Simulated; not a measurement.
Results of a calculation; reference values are marked as such.
Species: Fe II. Configuration: [Ar] 3d6 4s1. Code: a radial shooting solver on a logarithmic mesh with Libxc functionals. Model: Dirac Kohn-Sham, exchange-only PBE, spin-unpolarised, spherical densities, finite nucleus; open shells fill j = l - 1/2 first; Fermi nuclear charge, rms radius 3.7377 fm.

X-ray form factor f0, the Fourier transform of the density (f0(0) = 25):

sin(theta)/lambda (1/angstrom),f0 (electrons)
0.05,24.537
0.1,23.327
0.15,21.727
0.2,20.014
0.25,18.322
0.3,16.709
0.4,13.829
0.5,11.514
0.6,9.779
0.8,7.664
1,6.549
1.25,5.590
1.5,4.719
2,3.195

The calculation behind this took 0.1 s on one thread of Arm Neoverse V2. The host was shared, so the time is rough.
